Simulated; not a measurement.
Reaction (isomerisation): `C[SiH](F)OCF` → `C[Si](F)(F)CO`

Isolated molecules relaxed with PBE0-D4/def2-TZVP; ΔE leaves out vibrations. CBS: MP2 limit from def2 TZ/QZ plus the TZ coupled-cluster correction, frozen cores. Functionals use def2-TZVPP. Each species was taken in one conformer, which may not be the lowest.

| level | ΔE (kJ/mol) | difference from CCSD(T)/CBS |
| --- | --- | --- |
| LDA (SPW92) | -76.6 | 6.3 |
| revPBE-D4 | -81.1 | 1.8 |
| r2SCANh-D4 | -78.6 | 4.3 |
| BHLYP-D4 | -72.2 | 10.7 |
| ωB97X-V | -73.4 | 9.5 |
| ωB97M-V | -78.6 | 4.3 |
| BHLYP | -70.8 | 12.1 |
| CAM-B3LYP | -72.0 | 10.9 |
| MP2/def2-TZVPP | -82.8 | 0.1 |
| CCSD/def2-TZVPP | -77.4 | 5.5 |
| CCSD(T)/CBS | -82.9 | 0 |

Question: What do rigid-rotor, harmonic-oscillator terms from PBE0-D4/def2-TZVP frequencies (298.15 K, 1 bar) make of the CCSD(T)/CBS value? (Best estimate.)

Answer: The calculation gave: ΔZPE = +2.0 kJ/mol, ΔH = -80.0 kJ/mol, ΔS = -3 J/(mol·K), ΔG = -79.2 kJ/mol. Modes under 50 cm⁻¹ make the entropy rough.

Largest T1 diagnostic among the species: 0.011.

At CCSD(T), def2-SVP lies +26.4 kJ/mol from the extrapolated value and def2-TZVPP +4.8 kJ/mol. In def2-TZVPP, CCSD(T) changes the Hartree–Fock value by −17.9 kJ/mol (the triples alone add −0.7 kJ/mol) and MP2 changes it by −22.6 kJ/mol.

CCSD(T)/CBS has its own doubt, a few kJ/mol and more with outer-core shells, so smaller differences from it don't rank the levels.

Wall-clock times of runs on species here (12 atoms): revPBE-D4/def2-TZVPP single point (2 runs), 1.4 to 2 s each; PBE0-D4/def2-TZVPP single point (2 runs), 2.8 to 6.5 s each; wB97X-V/def2-TZVPP single point (2 runs), 7.5 to 16 s each; CCSD(T)/def2-TZVPP single point (2 runs), 4.9 to 11 min each. They ran on 4 threads of Arm Neoverse N1 or Arm Neoverse V2 (where recorded). Some hosts were shared with other jobs. The program was a development build.
